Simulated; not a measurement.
## Molecular dynamics of C2H4BClSi

The input (input.yaml):

```yaml
crystal:
  periodic: [false, false, false]
  atoms:
    - { symbol: B, position_ang: [-0.264654, 1.736498, -0.398534] }
    - { symbol: C, position_ang: [0.001944, 0.259842, -0.198448] }
    - { symbol: C, position_ang: [0.541914, -0.902076, -0.658858] }
    - { symbol: Cl, position_ang: [1.643924, -1.344595, -2.016645] }
    - { symbol: Si, position_ang: [-0.178851, -1.222322, 0.965996] }
    - { symbol: H, position_ang: [-0.045557, 2.506963, 0.474909] }
    - { symbol: H, position_ang: [-0.750691, 2.132827, -1.404651] }
    - { symbol: H, position_ang: [-1.502151, -1.829006, 1.056411] }
    - { symbol: H, position_ang: [0.642622, -1.384532, 2.16282] }
magnetization:
  spin_polarized: true
basis:
  gaussian: { orbitals: STO-3G }
hamiltonian:
  xc: revpbe
md:
  timestep: 0.25
  n_steps: 300
  ensemble: nve
  temperature: 2000.0
  initial_velocities: maxwell_boltzmann
  seed: 838345
```

Command:

```bash
$ dft run input.yaml --threads 1 --pin off --max-ram 2048MiB --backend cpu --events-out ev --progress --plain --runs-dir out
```

It starts from a relaxed structure.

Output, in part (step lines, the closing report, with atoms numbered from 0):

```
md step     0: t =     0.00 fs  T =  2000.0 K  F+E_penalty+E_count = -22946.95679530 eV  E_kin = 1.809640 eV  conserved = -22945.14715531 eV  (26 SCF iters)
md step     1: t =     0.25 fs  T =  1993.4 K  F+E_penalty+E_count = -22946.95079838 eV  E_kin = 1.803663 eV  conserved = -22945.14713521 eV  (30 SCF iters)
md step     2: t =     0.50 fs  T =  1973.6 K  F+E_penalty+E_count = -22946.93286304 eV  E_kin = 1.785795 eV  conserved = -22945.14706777 eV  (30 SCF iters)
md step     3: t =     0.75 fs  T =  1941.9 K  F+E_penalty+E_count = -22946.90406282 eV  E_kin = 1.757109 eV  conserved = -22945.14695376 eV  (29 SCF iters)
md step     4: t =     1.00 fs  T =  1900.3 K  F+E_penalty+E_count = -22946.86618996 eV  E_kin = 1.719390 eV  conserved = -22945.14680025 eV  (29 SCF iters)
md step     5: t =     1.25 fs  T =  1851.2 K  F+E_penalty+E_count = -22946.82164593 eV  E_kin = 1.675027 eV  conserved = -22945.14661902 eV  (30 SCF iters)
md step     6: t =     1.50 fs  T =  1798.0 K  F+E_penalty+E_count = -22946.77325014 eV  E_kin = 1.626822 eV  conserved = -22945.14642829 eV  (29 SCF iters)
md step     7: t =     1.75 fs  T =  1743.7 K  F+E_penalty+E_count = -22946.72396641 eV  E_kin = 1.577719 eV  conserved = -22945.14624777 eV  (30 SCF iters)
[... lines left out ...]
md step   297: t =    74.25 fs  T =  1259.9 K  F+E_penalty+E_count = -22946.28639203 eV  E_kin = 1.140012 eV  conserved = -22945.14637966 eV  (24 SCF iters)
md step   298: t =    74.50 fs  T =  1238.6 K  F+E_penalty+E_count = -22946.26704231 eV  E_kin = 1.120707 eV  conserved = -22945.14633492 eV  (24 SCF iters)
md step   299: t =    74.75 fs  T =  1218.0 K  F+E_penalty+E_count = -22946.24839658 eV  E_kin = 1.102101 eV  conserved = -22945.14629521 eV  (24 SCF iters)
md step   300: t =    75.00 fs  T =  1199.0 K  F+E_penalty+E_count = -22946.23113142 eV  E_kin = 1.084871 eV  conserved = -22945.14626058 eV  (27 SCF iters)
Total energy: -22946.23115930 eV, -843.2584415902 hartree
Atom 0 at    -0.403914     1.722617    -0.277272 Å, force    -0.718611     0.552749    -0.760246 eV/Å
Atom 1 at     0.015232     0.260108    -0.244504 Å, force    -0.073778    -1.003309    -1.129899 eV/Å
Atom 2 at     0.747696    -0.863695    -0.583978 Å, force    -1.694778     0.951398     0.967854 eV/Å
Atom 3 at     1.675909    -1.408097    -2.092433 Å, force    -0.433660     0.275028     0.969102 eV/Å
Atom 4 at    -0.238216    -1.182117     0.976898 Å, force     0.592494     0.435771    -2.082057 eV/Å
Atom 5 at     0.427941     2.329055     0.235098 Å, force     0.851449     1.038207     0.611215 eV/Å
Atom 6 at    -1.363602     2.456827    -0.644554 Å, force     1.013496    -1.932751     0.429184 eV/Å
Atom 7 at    -1.566139    -1.699176     1.172354 Å, force    -0.548892    -0.452337    -0.439396 eV/Å
Atom 8 at     0.258252    -0.859022     2.244314 Å, force     1.012280     0.135245     1.434243 eV/Å
Dipole moment:    -0.321162    -0.181299     0.509022 e Å
```

The steps, from the saved trajectory:

| time (fs) | T (K) | potential energy less start (eV) | conserved less start (meV/atom) |
| --- | --- | --- | --- |
| 0 | 2000 | 0.000 | 0.00 |
| 2.5 | 1603 | 0.361 | 0.13 |
| 5 | 1392 | 0.551 | 0.06 |
| 7.5 | 1012 | 0.894 | 0.10 |
| 10 | 827 | 1.063 | 0.12 |
| 12.5 | 891 | 1.004 | 0.07 |
| 15 | 861 | 1.031 | 0.07 |
| 17.5 | 721 | 1.158 | 0.10 |
| 20 | 644 | 1.228 | 0.09 |
| 22.5 | 586 | 1.280 | 0.07 |
| 25 | 489 | 1.368 | 0.14 |
| 27.5 | 829 | 1.060 | 0.04 |
| 30 | 846 | 1.045 | 0.12 |
| 32.5 | 1226 | 0.701 | 0.07 |
| 35 | 1406 | 0.538 | 0.03 |
| 37.5 | 1219 | 0.707 | 0.10 |
| 40 | 1136 | 0.783 | 0.05 |
| 42.5 | 703 | 1.175 | 0.14 |
| 45 | 908 | 0.988 | 0.08 |
| 47.5 | 1129 | 0.788 | 0.08 |
| 50 | 1210 | 0.715 | 0.06 |
| 52.5 | 1048 | 0.862 | 0.08 |
| 55 | 799 | 1.087 | 0.12 |
| 57.5 | 882 | 1.013 | 0.08 |
| 60 | 1028 | 0.880 | 0.08 |
| 62.5 | 1055 | 0.856 | 0.10 |
| 65 | 1105 | 0.811 | 0.09 |
| 67.5 | 1179 | 0.744 | 0.08 |
| 70 | 1214 | 0.712 | 0.11 |
| 72.5 | 1356 | 0.583 | 0.06 |
| 75 | 1199 | 0.726 | 0.10 |

The run went to its last step. The conserved energy stayed within 0.15 meV per atom of its start (net change 0.099 meV per atom), so the integration is sound. Over the second half the temperature averaged 0.53 of the 2000 K drawn at the start: a run that starts near a minimum puts about half its kinetic energy into the potential. A run of 0.075 ps of so small a system gives no equilibrium averages. Limits of this set-up: minimal basis.

The same pairs are bonded in the first frame and the last. Pairs count as bonded within 1.25 times the sum of covalent radii (0.12 Å more for H–H).

Last frame:

```xyz
9
Properties=species:S:1:pos:R:3
B -0.404 1.723 -0.277
C 0.015 0.260 -0.244
C 0.748 -0.864 -0.584
Cl 1.676 -1.408 -2.092
Si -0.238 -1.182 0.977
H 0.428 2.329 0.235
H -1.364 2.457 -0.645
H -1.566 -1.699 1.172
H 0.258 -0.859 2.244
```

The run took 5.6 min on 1 thread of AMD EPYC 9R45 96-Core Processor (Zen 5), on a shared host, peak memory 0.13 GiB.
